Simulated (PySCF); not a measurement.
Field gradients from PBE0/pcSseg-1 densities (PySCF, non-relativistic) at GFN2-xTB geometries, isolated species, one conformer each; χzz is the principal value of largest magnitude, with Q(14N) = 0.02044 b, Q(17O) = −0.0256 b. GFN2-xTB bond lengths can be off by several hundredths of an ångström, more for odd bonds, and the gradients follow them. With so small a basis the couplings can be 20 % off.

Q: These 14N couplings (χzz in MHz, η) are listed in rising order: (-6.217, 0.15); (-5.543, 0.04); (-4.665, 0.08); (-4.381, 0.30); (-2.602, 0.16); (-1.857, 0.58). Assign them to: N3 (secondary amine nitrogen) in `[CH3:1][CH2:2][NH:3][CH2:4][SiH2:5][C:6]#[N:7]`; the nitrogen bonded to P and 2 H of `CP(N)c1ccoc1`; N11 (pyrrole-type nitrogen) in `[CH3:1][CH2:2][c:3]1[cH:4][cH:5][cH:6][c:7]2[cH:8][n:9][n:10][n:11]12`; the aniline-type nitrogen of `Cc1coc(N(C)C)p1`; the pyrrole-type nitrogen of `CP(C)(=O)n1cccc1`; the silicon-bound nitrogen of `C#C[Si@](N)(P)C1CC1`.

A: -6.217 MHz, η 0.15: N3 (secondary amine nitrogen) in `[CH3:1][CH2:2][NH:3][CH2:4][SiH2:5][C:6]#[N:7]`; -5.543 MHz, η 0.04: the aniline-type nitrogen of `Cc1coc(N(C)C)p1`; -4.665 MHz, η 0.08: the nitrogen bonded to P and 2 H of `CP(N)c1ccoc1`; -4.381 MHz, η 0.30: the silicon-bound nitrogen of `C#C[Si@](N)(P)C1CC1`; -2.602 MHz, η 0.16: the pyrrole-type nitrogen of `CP(C)(=O)n1cccc1`; -1.857 MHz, η 0.58: N11 (pyrrole-type nitrogen) in `[CH3:1][CH2:2][c:3]1[cH:4][cH:5][cH:6][c:7]2[cH:8][n:9][n:10][n:11]12`.

Question: Rank these 17O sites by the size of the quadrupole coupling, smallest first.
A. The furan-type oxygen of `Cc1coc(N(C)C)p1`
B. The silyl ether oxygen of `C[NH2+]CO[Si](C)(C)C`
C. The aldehyde oxygen of `Cc1cncpc1C=O`
D. The furan-type oxygen of `CP(N)c1ccoc1`
E. The phosphoryl oxygen of `CP(C)(=O)n1cccc1`

Answer: E (4.947 MHz), D (8.535 MHz), A (9.317 MHz), B (10.74 MHz), C (12.33 MHz).

All sites together:

```tsv
nucleus	site	Vzz (au)	η	χzz (MHz)
14N	N3 (secondary amine nitrogen) in [CH3:1][CH2:2][NH:3][CH2:4][SiH2:5][C:6]#[N:7]	-1.294	0.15	-6.217
14N	the nitrogen bonded to P and 2 H of CP(N)c1ccoc1	-0.971	0.08	-4.665
14N	N11 (pyrrole-type nitrogen) in [CH3:1][CH2:2][c:3]1[cH:4][cH:5][cH:6][c:7]2[cH:8][n:9][n:10][n:11]12	-0.387	0.58	-1.857
14N	the aniline-type nitrogen of Cc1coc(N(C)C)p1	-1.154	0.04	-5.543
14N	the pyrrole-type nitrogen of CP(C)(=O)n1cccc1	-0.542	0.16	-2.602
14N	the silicon-bound nitrogen of C#C[Si@](N)(P)C1CC1	-0.912	0.30	-4.381
17O	the aldehyde oxygen of Cc1cncpc1C=O	-2.050	0.53	12.33
17O	the phosphoryl oxygen of CP(C)(=O)n1cccc1	0.822	0.28	-4.947
17O	the furan-type oxygen of Cc1coc(N(C)C)p1	1.549	0.19	-9.317
17O	the furan-type oxygen of CP(N)c1ccoc1	1.419	0.04	-8.535
17O	the silyl ether oxygen of C[NH2+]CO[Si](C)(C)C	1.786	0.19	-10.74
```

Cost: 8 timed runs behind this (PBE0/pcSseg-1 NMR shielding; inputs of 15 to 24 atoms) took 26 s to 2.9 min of wall time each (median 46 s), on one thread of various Arm Neoverse and Intel Xeon processors (where recorded). Some hosts were shared with other jobs.
